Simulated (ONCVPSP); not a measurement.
Rn, ONCV: configuration errors across variants

* Element: radon
* Generator: ONCVPSP 4.0.1
* Type: optimised norm-conserving Vanderbilt (ONCV)
* Functional: PBE
* Relativity: scalar-relativistic
* Frozen core: [Xe] 4f14 5d10
* Valence charge: 8
* Reference configuration: 6s2 6p5.75 (charge +0.25)
* Partial waves: 6s: rc 1.55 bohr, ncon 3, nbas 7, qcut 3.5 1/bohr, 3 projectors, debl 2.7 Ha; 6p: rc 1.90 bohr, ncon 3, nbas 6, qcut 5.1 1/bohr, 3 projectors, debl 1.8 Ha; d scattering state at 0.17 Ha: rc 1.95 bohr, ncon 3, nbas 7, qcut 4.3 1/bohr, 3 projectors, debl 1.4 Ha
* Local potential: polynomial inside 1.25 bohr (lpopt 5, dvloc0 6 Ha)
* Core correction: Teter function fitted to the true core (icmod 2), fcfact 0.65

All-electron excitation energies from the reference (eV): (1) 6s2 6p6 -2.173; (2) 6s2 6p5 9.577; (3) 6s2 6p4 29.960; (4) 6s2 6p5.5 2.673.

3 further variants failed, have other tests or too few solved ones, and are left out.

A true bound ghost makes a file unfit for plane-wave use even where its test errors are small: the radial tests pick states by their node count and pass the ghost by.

Errors AE − PS in meV (a dash: test not solved or not reliable):

```json
{"change": "base", "(1)": "+1.2", "(2)": "-5.6", "(3)": "-22", "(4)": "-1.5", "bound ghosts": "s, p, d", "GHOST(+) flags above zero": "s, d"}
{"change": "d: qcut 4.1", "(1)": "+1.2", "(2)": "-5.6", "(3)": "-22", "(4)": "-1.5", "bound ghosts": "s, p, d", "GHOST(+) flags above zero": "s, d"}
{"change": "d: qcut 5.2", "(1)": "+1.2", "(2)": "-5.6", "(3)": "-22", "(4)": "-1.5", "bound ghosts": "s, p, d", "GHOST(+) flags above zero": "s"}
{"change": "d: qcut 5.7", "(1)": "+1.2", "(2)": "-5.6", "(3)": "-22", "(4)": "-1.5", "bound ghosts": "s, p, d", "GHOST(+) flags above zero": "s"}
```

Task: Give the same row for: d: qcut 4.6.

Result: +1.2, -5.6, -22, -1.5; bound ghosts: s, p, d; GHOST(+) flags above zero: s.

Run times: 5 timed runs behind this took 3.5 to 4.8 s of wall time each (median 4.2 s), on one thread (processor not recorded).
